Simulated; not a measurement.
[CuCl(CO)]4 cubane (Cu₄C₄Cl₄O₄). Charge 0, multiplicity 3. Geometry r2SCAN-D4/def2-SVP, that of the neutral singlet; atoms count from 1.

```xyz
16

Cu   -1.615    0.664    0.819
C    -3.134    1.285    1.593
O    -4.089    1.673    2.081
Cl    0.443    0.682    2.060
Cu    0.683   -1.477    1.035
C     1.331   -2.867    2.005
O     1.742   -3.741    2.612
Cl   -1.511   -1.616    0.068
Cu   -0.383   -0.594   -1.791
C    -0.749   -1.153   -3.478
O    -0.983   -1.505   -4.538
Cl   -0.785    1.696   -1.184
Cu    1.316    1.408   -0.056
C     2.552    2.735   -0.120
O     3.327    3.571   -0.168
Cl    1.855   -0.761   -0.937
```

Single mean-field runs in def2-TZVP are fitted with def2-universal-jkfit. At PBE0-D4/def2-TZVP a singlet of charge 0 lies 3.89 eV below the triplet at the same geometry.

Q: Estimate the Mulliken populations from the PBE0/def2-TZVP orbitals of the program.

A: 
| atom | charge (e) | spin (α − β) | d electrons |
| --- | --- | --- | --- |
| Cu1 | 0.46 | 0.89 | 9.37 |
| C2 | -0.16 | 0.69 | – |
| O3 | -0.10 | 0.21 | – |
| Cl4 | -0.32 | 0.05 | – |
| Cu5 | 0.35 | 0.02 | 9.68 |
| C6 | 0.03 | 0.01 | – |
| O7 | 0.00 | 0.00 | – |
| Cl8 | -0.33 | 0.04 | – |
| Cu9 | 0.34 | 0.02 | 9.68 |
| C10 | 0.04 | 0.00 | – |
| O11 | 0.00 | 0.00 | – |
| Cl12 | -0.33 | 0.03 | – |
| Cu13 | 0.35 | 0.02 | 9.68 |
| C14 | 0.03 | 0.01 | – |
| O15 | 0.00 | 0.00 | – |
| Cl16 | -0.37 | 0.00 | – |
Mulliken values depend strongly on the basis.

Q: Where does the spin sit?

A: Summed by element: Cu 0.95, C 0.71, O 0.21, Cl 0.12, of 2 unpaired in all. Largest on single atoms: Cu1 0.89, C2 0.69, O3 0.21.

Q: And the Mayer bond orders between heavy atoms (over 0.3)?

A: Cu1–C2 1.05 (1.81 Å); Cu1–Cl4 0.46 (2.40 Å); Cu1–Cl8 0.45 (2.40 Å); Cu1–Cl12 0.45 (2.40 Å); Cl4–Cu5 0.35 (2.40 Å); Cl4–Cu13 0.35 (2.40 Å); Cu5–C6 0.82 (1.81 Å); Cu5–Cl8 0.35 (2.40 Å); Cu5–Cl16 0.36 (2.40 Å); Cl8–Cu9 0.35 (2.40 Å); Cu9–C10 0.83 (1.81 Å); Cu9–Cl12 0.35 (2.40 Å); Cu9–Cl16 0.36 (2.40 Å); Cl12–Cu13 0.35 (2.40 Å); Cu13–C14 0.82 (1.81 Å); Cu13–Cl16 0.36 (2.40 Å); C2–O3 2.19 (1.14 Å); C6–O7 2.36 (1.14 Å); C10–O11 2.37 (1.14 Å); C14–O15 2.36 (1.14 Å).
